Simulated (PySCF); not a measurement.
## Structure from NMR data

The spectra below were simulated for a compound C$_{8}$H$_{14}$Si.

1H NMR (300 MHz, computed): δ 5.70 (br s, 1H), 5.36 (br s, 1H), 4.21 (m, 1H), 4.12 (m, 1H), 1.88 (s, 1H), 1.84 (s, 3H), 1.53 (s, 3H), 0.19 (m, 3H).

13C{1H} NMR (computed): δ 152.0 (C), 120.2 (CH2), 94.6 (C), 79.2 (CH), 30.5 (C), 25.1 (CH3), 23.1 (CH3), -8.6 (CH3).

Method: shielding tensors at PBE0/pcSseg-1 (GIAO), geometry: GFN2-xTB, in PySCF 2.14 (in vacuum, non-relativistic Hamiltonian, averaged over atoms made equivalent by symmetry, fast rotation or ring inversion, one computed conformer).

Referencing at the same level of theory: TMS for 1H (σ = 31.72 ppm), 13C (σ = 186.93 ppm).

Problem. Which of these isomers gave the spectra?
A. C=C[SiH2]C1=C(CC)CC1
B. C#C[C@@](C)([SiH2]C)C(=C)C
C. CC1=C[C@@H]1[C@@]1(C)CC[SiH2]1
D. C#CC/C([SiH3])=C/CCC
E. C=C/C=C(/C)C[SiH2]C=C

Solution. B. 

- Rings plus π bonds: 3 (no ring in the answer).
- 8 carbon signals for 8 carbons: no two carbons are equivalent.
- Carbon types of the structure: 3 × C, 1 × CH, 1 × CH2, 3 × CH3, leaving 2 H on heteroatoms.
- δC 152.0: fully substituted alkene carbon; the olefinic region.
- δC 120.2: terminal =CH2 carbon; the olefinic region.
- δC 94.6: alkyne carbon; sp carbons lie upfield of alkene carbons because the cylindrical π system leaves one tensor component strongly shielded.
- δC 79.2: terminal alkyne carbon; the triple bond shields along its axis, which puts it between sp3 and sp2 carbons.
- δH 1.88: hydrogen on a terminal alkyne carbon; it lies on the axis of the triple bond, in its shielding cone.

The others: C#CC/C([SiH3])=C/CCC would give 7 signals for carbon-bound and other non-exchanging H, not 8; C=C[SiH2]C1=C(CC)CC1 has carbons computed at 181.6, 142.6, 141.3, 140.6, 34.9, 31.2, 29.6, 17.3, with a different DEPT pattern; C=C/C=C(/C)C[SiH2]C=C would give 10 signals for carbon-bound and other non-exchanging H, not 8; CC1=C[C@@H]1[C@@]1(C)CC[SiH2]1 would give 10 signals for carbon-bound and other non-exchanging H, not 8.

Shifts are as computed. Against solution values, carbons near 30 ppm lie about +3 ppm off and those near 130 ppm about +5 ppm. Of 1211 compounds with measured shifts, 218 miss one by over three times the rms of a fit or turn the order of signals round; such compounds aren't used in these exercises. No couplings were computed; multiplicities are counted from neighbouring protons, with m where these are inequivalent, close in shift, in a saturated or five-membered ring or joined by F or P, and br s for small geminal =CH2 splittings.

Timing: 5 timed runs behind this (PBE0/pcSseg-1 NMR shielding; inputs of 23 atoms) needed 37 s to 2 min of wall time each (median 45 s), on one thread of Arm Neoverse N1 or Intel Xeon 6975P-C. The hosts were shared with other jobs, which can slow a run.
